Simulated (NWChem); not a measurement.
```tsv
	SMILES	formula	geometry optimised at
A	[CH3][SnH]	CH4Sn, singlet	PBE-D3(BJ)/def2-SVP
B	[Cl][HfH3]	HfH3Cl	PBE0/def2-SVP
C	BO	BH3O	PBE0-D3(BJ)/def2-TZVP
D	[GeH3][GeH3]	Ge2H6	B3LYP/6-31G* (spherical d)
```

Task: Rank by dipole moment, lowest first, as NWChem gives it at PBE/def2-TZVP; def2 core potentials past Kr.

Result: D (0.00 D), B (0.36 D), A (0.62 D), C (1.62 D)
